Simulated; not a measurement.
Results of a calculation; reference values are marked as such.
Problem. The mean radii <r> (bohr) of the occupied orbitals of an atom or ion are listed with their occupations. Code: a radial shooting solver on a logarithmic mesh with Libxc functionals. Model: non-relativistic Kohn-Sham, LB94 model potential, spin-polarised, spherical densities, point nucleus.

orbital  occ.      <r>
1s down     1  0.01779
1s up       1  0.01779
2s up       1  0.07433
2s down     1  0.07429
2p up       3  0.06271
2p down     3  0.06268
3s up       1   0.1803
3s down     1   0.1805
3p up       3   0.1706
3p down     3   0.1708
3d up       5   0.1473
3d down     2   0.1473

Name the element and its charge. Open shells, if any, are filled with parallel spins first.

Solution. Z = 85, astatine, charge +60: At60+ in [Ar] 3d7. The 1s radius gives Z: for a bare nucleus <r> = 1.5/Z, 0.01765 bohr for Z = 85, and screening makes it slightly larger (0.01779 here). The occupations add up to 25, and the charge is Z minus that.

Time and hardware: the run behind this took 0.18 s on one thread (processor not recorded).
